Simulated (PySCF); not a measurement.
Geometry:
| atom | x (Å) | y (Å) | z (Å) |
| --- | --- | --- | --- |
| C1 | -2.969 | 1.202 | 0.726 |
| O2 | -1.799 | 0.466 | 0.895 |
| Si3 | -0.954 | -0.261 | -0.263 |
| O4 | 0.199 | -0.936 | 0.649 |
| C5 | 1.244 | -1.685 | 0.174 |
| O6 | 2.427 | -0.996 | 0.108 |
| Si7 | 2.761 | 0.521 | -0.375 |
| H8 | -3.265 | 1.596 | 1.699 |
| H9 | -2.812 | 2.031 | 0.033 |
| H10 | -3.769 | 0.572 | 0.332 |
| H11 | -0.439 | 0.689 | -1.253 |
| H12 | -1.723 | -1.299 | -0.961 |
| H13 | 1.006 | -2.090 | -0.823 |
| H14 | 1.398 | -2.525 | 0.868 |
| H15 | 2.395 | 0.717 | -1.783 |
| H16 | 4.201 | 0.473 | -0.170 |
| H17 | 2.092 | 1.538 | 0.434 |

Geometry: GFN2-xTB; GIAO shifts from PySCF, gas phase, non-relativistic, averaged over equivalent atoms.

At KT2/STO-3G (53 basis functions, 8.6 s wall time on 1 thread of an AMD EPYC 7B13, shared host):
| atoms | δ (ppm) |
| --- | --- |
| C5 | 71.4 |
| C1 | 46.5 |
| O6 | -70.5 |
| O4 | -71.6 |
| O2 | -90.7 |
| Si3 | -46.2 |
| Si7 | -64.6 |
| H13/H14 | 2.85 |
| H11/H12 | 2.54 |
| H15/H16/H17 | 2.51 |
| H8/H9/H10 | 1.91 |

Shifts are taken against calculated references (same method and geometry level): 13C (σref 230.97), 29Si (σref 503.65), 1H (σref 33.02) vs TMS; 17O (σref 330.64) vs H2O.

Question: Predict the values at PBE0/pcSseg-1 on the same geometry.

Answer: 
| atoms | δ at PBE0/pcSseg-1 | change |
| --- | --- | --- |
| C5 | 84.2 | +12.8 |
| C1 | 50.4 | +3.9 |
| O6 | 55.1 | +125.6 |
| O4 | 69.6 | +141.2 |
| O2 | 6.6 | +97.3 |
| Si3 | -29.8 | +16.4 |
| Si7 | -44.4 | +20.2 |
| H13/H14 | 5.36 | +2.51 |
| H11/H12 | 4.93 | +2.39 |
| H15/H16/H17 | 4.89 | +2.38 |
| H8/H9/H10 | 3.86 | +1.95 |

Scale: 13C (186.93 ppm), 29Si (349.16 ppm), 1H (31.72 ppm) against TMS; 17O (336.08 ppm) against H2O (reference shieldings calculated alike).

The largest change is at O4 (oxygen bonded to C, Si). Cost: 183 basis functions, 63 s wall time on 1 thread of an AMD EPYC, shared host.

Experimental scales use liquid or dissolved standards, which lie at an offset from isolated H2O (liquid H2O: subtract about 36 ppm).
